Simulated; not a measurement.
Results of a calculation; reference values are marked as such.
Removal energies from the mendelevium ion Md10+, [Hg] 5f7 6p4, by Delta-SCF beside the eigenvalue of the level emptied. Level of theory: scalar-relativistic Kohn-Sham, PBEsol, spin-polarised, spherical densities, finite nucleus; Fermi nuclear charge, rms radius of each element as measured or else 0.836 A^(1/3) + 0.57 fm (a radial shooting solver on a logarithmic mesh with Libxc functionals). Open shells are filled with parallel spins first.

| removed from | final configuration | Delta-SCF (eV) | -eigenvalue (eV) |
|---|---|---|---|
| 6p | [Hg] 5f7 6p3 | 173.04 | 165.33 |
| 5f | [Hg] 5f6 6p4 | 183.52 | 172.00 |
| 6s | [Xe] 4f14 5d10 5f7 6s1 6p4 | 221.64 | 212.65 |
| 5d | [Xe] 4f14 5d9 5f7 6s2 6p4 | 323.03 | 310.44 |

Cost: 5 timed runs behind this took 0.26 to 0.29 s of wall time each (median 0.27 s), on one thread (processor not recorded).
